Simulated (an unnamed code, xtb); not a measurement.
One start, two levels: C2H9NSi2, drawn as C[SiH2]/C=N/[SiH3].

```xyz
14

Si     0.8321    -1.1534     0.5594
C     -0.0513     0.2712    -0.2024
N      0.5412     0.9840    -1.0903
Si    -0.2616     2.3719    -1.8606
C     -0.2826    -1.9860     1.8037
H      2.0459    -0.6719     1.2352
H      1.2017    -2.1168    -0.4879
H     -1.0683     0.4909     0.1118
H     -0.6294     3.3578    -0.8334
H     -1.4734     1.9133    -2.5561
H      0.6550     2.9913    -2.8291
H     -0.5619    -1.2594     2.5940
H      0.2512    -2.8439     2.2615
H     -1.1987    -2.3492     1.2943
```
Charge 0, spin multiplicity 1.

With GFN2-xTB in xtb the first stationary point (saddle of order 2, 176i, 33i cm⁻¹; Cs, probably held by the symmetry of the start) lies 4.66 kcal/mol below the start; after following the imaginary mode down by a further 1.95 kcal/mol, the intended bonds are there; point group C1.

**Question.** What does PBE0/def2-TZVP, restricted as run in the unnamed code give from the same start?

**Answer.** The same connectivity: the first stationary point (saddle of order 1 or more (183i, 34i cm⁻¹; values under 40i may be noise); Cs, probably held by the symmetry of the start) lies 2.26 kcal/mol below the start; after following the imaginary mode down by a further 2.33 kcal/mol, the intended bonds are there; point group C1.
Bond lengths (Å): Si1–C2 1.900, Si1–C5 1.872, Si1–H6 1.491, Si1–H7 1.484, C2–N3 1.267, C2–H8 1.111, N3–Si4 1.746, Si4–H9 1.495, Si4–H10 1.484, Si4–H11 1.484, C5–H12 1.093, C5–H13 1.093, C5–H14 1.092; angles (°): C2–Si1–C5 109.9, C2–Si1–H6 107.6, C2–Si1–H7 108.4, C5–Si1–H6 109.5, C5–Si1–H7 111.6, H6–Si1–H7 109.7, Si1–C2–N3 121.6, Si1–C2–H8 117.4, N3–C2–H8 121.0, C2–N3–Si4 124.4, N3–Si4–H9 112.2, N3–Si4–H10 108.0, N3–Si4–H11 108.1, H9–Si4–H10 109.6 (the first ones only). PBE0: Another start of this set ends 17.2 kcal/mol lower at this level (CC[Si@H]1N[SiH2]1; C1). Bonds are judged by distance (1.2 times the sum of covalent radii, 1.32 for bridging hydrogen, 1.5 where pieces are held stiffly; atoms across a flat four-ring of two O, N, S or halogen bridges, and doubly bridged s-block atoms, are not joined).
